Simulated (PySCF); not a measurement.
PySCF input (TPSSh/def2-TZVPD):

```python
from pyscf import gto, scf, dft

mol = gto.M(
    atom='''
    Si   -0.00999402    0.00248223    0.67729865
    Cl    1.09630832    1.34039670   -0.26768776
    Cl   -1.08807796   -1.34244089   -0.29008759
    ''',
    basis='def2-tzvpd',
    charge=1,
    spin=1,
    verbose=4,
)

mf = dft.UKS(mol, xc='tpssh').density_fit(auxbasis='def2-universal-jkfit')
mf.grids.level = 3
mf.conv_tol = 1e-9
mf.max_cycle = 100
mf.max_memory = 1500
mf.kernel()
if not mf.converged:
    mf = mf.newton()
    mf.kernel(mf.make_rdm1())
for _ in range(2):
    mo, _, stable, _ = mf.stability(return_status=True)
    if stable:
        break
    mf.kernel(mf.make_rdm1(mo, mf.mo_occ))
mf.analyze()
```

Output:

```
PySCF version 2.14.0

[INPUT] verbose = 4
[INPUT] num. atoms = 3
[INPUT] num. electrons = 47
[INPUT] charge = 1
[INPUT] spin (= nelec alpha-beta = 2S) = 1
[INPUT] symmetry False subgroup None
[INPUT] Mole.unit = angstrom
[INPUT] Symbol           X                Y                Z      unit          X                Y                Z       unit  Magmom
[INPUT]  1 Si    -0.009994020000   0.002482230000   0.677298650000 AA   -0.018885960683   0.004690734878   1.279908953038 Bohr   0.0
[INPUT]  2 Cl     1.096308320000   1.340396700000  -0.267687760000 AA    2.071722472882   2.532982661271  -0.505856553298 Bohr   0.0
[INPUT]  3 Cl    -1.088077960000  -1.342440890000  -0.290087590000 AA   -2.056169346575  -2.536845620517  -0.548186097235 Bohr   0.0

nuclear repulsion = 171.639266898195
number of shells = 47
number of NR pGTOs = 213
number of NR cGTOs = 135
basis = def2-tzvpd
ecp = {}

******** <class 'pyscf.df.df_jk.DFUKS'> ********
method = DFUKS
initial guess = minao
damping factor = 0
level_shift factor = 0
DIIS = <class 'pyscf.scf.diis.CDIIS'>
diis_start_cycle = 1
diis_space = 8
diis_damp = 0
SCF conv_tol = 1e-09
SCF conv_tol_grad = None
SCF max_cycles = 100
direct_scf = False
number electrons alpha = 24  beta = 23
XC library pyscf.dft.libxc version 7.1.2
    S. Lehtola, C. Steigemann, M. J. T. Oliveira, and M. A. L. Marques,  SoftwareX 7, 1–5 (2018)
XC functionals = tpssh
    V. N. Staroverov, G. E. Scuseria, J. Tao, and J. P. Perdew,  J. Chem. Phys. 119, 12129 (2003)
radial grids:
    Treutler-Ahlrichs [JCP 102, 346 (1995); DOI:10.1063/1.469408] (M4) radial grids

becke partition: Becke, JCP 88, 2547 (1988); DOI:10.1063/1.454033
pruning grids: <function nwchem_prune>
grids dens level: 3
symmetrized grids: False
atomic radii adjust function: <function treutler_atomic_radii_adjust>
small_rho_cutoff = 0
Set gradient conv threshold to 3.16228e-05
tot grids = 56944
******** <class 'pyscf.df.df.DF'> ********
auxbasis = def2-universal-jkfit
init E= -1210.33203675968
  alpha nocc = 24  HOMO = -0.230657062652284  LUMO = -0.113816820857313
  beta  nocc = 23  HOMO = -0.370645098033257  LUMO = -0.230657062652273

WARN: HOMO -0.230657062652284 >= LUMO -0.230657062652273

cycle= 1 E= -1209.63341918164  delta_E= 0.699  |g|= 0.292  |ddm|= 1.18
  alpha nocc = 24  HOMO = -0.542808523371933  LUMO = -0.384579202717759
[...]
  beta  nocc = 23  HOMO = -0.561986687107994  LUMO = -0.418200225238991
  HOMO = -0.514530837132  LUMO = -0.418200225239  gap/eV = 2.62129
Extra cycle  E= -1209.69423818446  delta_E= 3.18e-12  |g|= 5.24e-06  |ddm|= 8.21e-06
converged SCF energy = -1209.69423818446  <S^2> = 0.75503722  2S+1 = 2.0050309
uhf_internal: lowest eigs of H = [0.22574796 0.22638231 0.24168539]
<class 'pyscf.df.df_jk.DFUKS'> wavefunction is stable in the internal stability analysis
**** SCF Summaries ****
Total Energy =                       -1209.694238184455571
Nuclear Repulsion Energy =             171.639266898195217
One-electron Energy =                -2001.756545186638277
Two-electron Energy =                  620.423040103987432
Two-electron Coulomb Energy =          697.641200796733301
DFT Exchange-Correlation Energy =      -77.218160692745840
HOMO-LUMO gap [eV] =                     2.621289465768309
**** MO energy ****
                             alpha | beta                alpha | beta
MO #1   energy= -101.646364145693  | -101.644944194283  occ= 1 | 1
MO #2   energy= -101.646361927604  | -101.644942003913  occ= 1 | 1
MO #3   energy= -66.3539012806333  | -66.3503253265784  occ= 1 | 1
MO #4   energy= -9.64725582671631  | -9.6460860455005   occ= 1 | 1
MO #5   energy= -9.64725323902039  | -9.64608399622009  occ= 1 | 1
MO #6   energy= -7.39427112337832  | -7.3906064690242   occ= 1 | 1
MO #7   energy= -7.39426577302378  | -7.39060071171527  occ= 1 | 1
MO #8   energy= -7.38744073509483  | -7.38697390464115  occ= 1 | 1
MO #9   energy= -7.387439959672    | -7.38697313638089  occ= 1 | 1
MO #10  energy= -7.38644919791559  | -7.38511213772106  occ= 1 | 1
MO #11  energy= -7.38644855502277  | -7.38511162122979  occ= 1 | 1
MO #12  energy= -5.57425443453795  | -5.569671328882    occ= 1 | 1
MO #13  energy= -3.9246336797457   | -3.92087150802487  occ= 1 | 1
MO #14  energy= -3.92169110549692  | -3.91575229054748  occ= 1 | 1
MO #15  energy= -3.91871722513871  | -3.91378394725099  occ= 1 | 1
MO #16  energy= -1.08904784346366  | -1.08048976698051  occ= 1 | 1
MO #17  energy= -1.06695816359753  | -1.05855641425535  occ= 1 | 1
MO #18  energy= -0.754696993464307 | -0.734414408188581 occ= 1 | 1
MO #19  energy= -0.66259713524574  | -0.649088064871759 occ= 1 | 1
MO #20  energy= -0.608097137070059 | -0.598693730225326 occ= 1 | 1
MO #21  energy= -0.602534308990733 | -0.594921834888498 occ= 1 | 1
MO #22  energy= -0.573474702163574 | -0.572481062913546 occ= 1 | 1
MO #23  energy= -0.56620619782163  | -0.561986687107994 occ= 1 | 1
MO #24  energy= -0.514530837132178 | -0.418200225238991 occ= 1 | 0
MO #25  energy= -0.360793604306881 | -0.329524402082271 occ= 0 | 0
MO #26  energy= -0.253109882744795 | -0.239135870181006 occ= 0 | 0
MO #27  energy= -0.210581482459791 | -0.182739204113915 occ= 0 | 0
MO #28  energy= -0.158171017818557 | -0.152401962198557 occ= 0 | 0
MO #29  energy= -0.124975888305406 | -0.112063627313965 occ= 0 | 0
MO #30  energy= -0.120735901690799 | -0.109677442244704 occ= 0 | 0
MO #31  energy= -0.103678048639109 | -0.0987677946012832 occ= 0 | 0
MO #32  energy= -0.0983634862314938 | -0.0956129900933576 occ= 0 | 0
MO #33  energy= -0.0963574429330569 | -0.0925721330170187 occ= 0 | 0
MO #34  energy= -0.0921076458530248 | -0.0850207260812037 occ= 0 | 0
MO #35  energy= -0.0820572113354483 | -0.07787727797066  occ= 0 | 0
MO #36  energy= -0.0769637953383216 | -0.0727981640504645 occ= 0 | 0
MO #37  energy= -0.0651889937804273 | -0.0643143265128497 occ= 0 | 0
MO #38  energy= -0.0419681466907739 | -0.0396604137783911 occ= 0 | 0
MO #39  energy= -0.0289729867200383 | -0.0166432410165307 occ= 0 | 0
MO #40  energy= -0.0114922664315186 | -0.00825212764301518 occ= 0 | 0
MO #41  energy= -0.00907799490695015 | 0.00578466686961022 occ= 0 | 0
MO #42  energy= 0.0172990981300861 | 0.0197015408602515 occ= 0 | 0
MO #43  energy= 0.0192246785186675 | 0.0256669151999257 occ= 0 | 0
MO #44  energy= 0.0232742486566569 | 0.0450001176722399 occ= 0 | 0
MO #45  energy= 0.0383692561799912 | 0.047010683261643  occ= 0 | 0
MO #46  energy= 0.0473286626164459 | 0.0529569972528363 occ= 0 | 0
MO #47  energy= 0.0597249254979996 | 0.0653863965149514 occ= 0 | 0
MO #48  energy= 0.0627617847227171 | 0.0685607363120677 occ= 0 | 0
MO #49  energy= 0.0648184401419674 | 0.0708658624806224 occ= 0 | 0
MO #50  energy= 0.0766122369009308 | 0.0806333097095099 occ= 0 | 0
MO #51  energy= 0.0790388124704765 | 0.0854387699274365 occ= 0 | 0
MO #52  energy= 0.0952883694258573 | 0.106397638884095  occ= 0 | 0
MO #53  energy= 0.0980900321987953 | 0.117199327438891  occ= 0 | 0
MO #54  energy= 0.14291266347475   | 0.154918392994077  occ= 0 | 0
MO #55  energy= 0.172838739376766  | 0.181054490927955  occ= 0 | 0
MO #56  energy= 0.191771855749947  | 0.198822240428756  occ= 0 | 0
MO #57  energy= 0.215382579166494  | 0.219005179779638  occ= 0 | 0
MO #58  energy= 0.226705086128965  | 0.243793622458561  occ= 0 | 0
MO #59  energy= 0.247314279672439  | 0.259588539019731  occ= 0 | 0
MO #60  energy= 0.27351835717888   | 0.279746219931051  occ= 0 | 0
MO #61  energy= 0.328010708644931  | 0.335902587828218  occ= 0 | 0
MO #62  energy= 0.344248908884725  | 0.34999004224293   occ= 0 | 0
MO #63  energy= 0.354593646441295  | 0.36067183461458   occ= 0 | 0
MO #64  energy= 0.357790316866995  | 0.361031585163484  occ= 0 | 0
MO #65  energy= 0.35933751036912   | 0.363049136343273  occ= 0 | 0
MO #66  energy= 0.36277659825725   | 0.367204495609026  occ= 0 | 0
MO #67  energy= 0.380695741420591  | 0.385780047753218  occ= 0 | 0
MO #68  energy= 0.397952384979701  | 0.401590700092179  occ= 0 | 0
MO #69  energy= 0.409601525870178  | 0.416812795182837  occ= 0 | 0
MO #70  energy= 0.422929147740025  | 0.430185586804451  occ= 0 | 0
MO #71  energy= 0.431079116237394  | 0.441848482412555  occ= 0 | 0
MO #72  energy= 0.438168765861014  | 0.444545110754595  occ= 0 | 0
MO #73  energy= 0.483865935505413  | 0.496526917880896  occ= 0 | 0
MO #74  energy= 0.506563378176014  | 0.520539760331398  occ= 0 | 0
MO #75  energy= 0.539214272529125  | 0.545310908297711  occ= 0 | 0
MO #76  energy= 0.56308057900607   | 0.569752856253095  occ= 0 | 0
MO #77  energy= 0.740296641806183  | 0.760543430028618  occ= 0 | 0
MO #78  energy= 0.747403814247488  | 0.765118302246468  occ= 0 | 0
MO #79  energy= 0.78221385399528   | 0.796811268947349  occ= 0 | 0
MO #80  energy= 0.788596791205179  | 0.811690841264545  occ= 0 | 0
MO #81  energy= 0.796419344678922  | 0.813246232658289  occ= 0 | 0
MO #82  energy= 0.801968179278859  | 0.818914677851475  occ= 0 | 0
MO #83  energy= 0.885854448714049  | 0.898257493372995  occ= 0 | 0
MO #84  energy= 0.925657552341481  | 0.944340678611131  occ= 0 | 0
MO #85  energy= 0.934881047625779  | 0.946111787808829  occ= 0 | 0
MO #86  energy= 0.95937011845338   | 0.97466698984561   occ= 0 | 0
MO #87  energy= 0.972400719937068  | 0.983598242835591  occ= 0 | 0
MO #88  energy= 1.01637580420125   | 1.03770915785834   occ= 0 | 0
MO #89  energy= 1.08779169666773   | 1.10112339330571   occ= 0 | 0
MO #90  energy= 1.11138791129088   | 1.12100450173671   occ= 0 | 0
MO #91  energy= 1.11468240326884   | 1.13786424006936   occ= 0 | 0
MO #92  energy= 1.29614623587142   | 1.31379026560345   occ= 0 | 0
MO #93  energy= 1.56475282508118   | 1.57714529735016   occ= 0 | 0
MO #94  energy= 1.67034010742998   | 1.67298224162288   occ= 0 | 0
MO #95  energy= 1.67361261143075   | 1.67619802931518   occ= 0 | 0
MO #96  energy= 1.67796918094228   | 1.68118077118221   occ= 0 | 0
MO #97  energy= 1.68422251426743   | 1.68799752248819   occ= 0 | 0
MO #98  energy= 1.70224484726379   | 1.70723985610662   occ= 0 | 0
MO #99  energy= 1.7042288847295    | 1.71143990900845   occ= 0 | 0
MO #100 energy= 1.71495598041649   | 1.72090999167875   occ= 0 | 0
MO #101 energy= 1.72566245970496   | 1.73392237853586   occ= 0 | 0
MO #102 energy= 1.73894331489139   | 1.74748863158      occ= 0 | 0
MO #103 energy= 1.76587120917943   | 1.77210377251978   occ= 0 | 0
MO #104 energy= 1.83077832907831   | 1.83251298290854   occ= 0 | 0
```
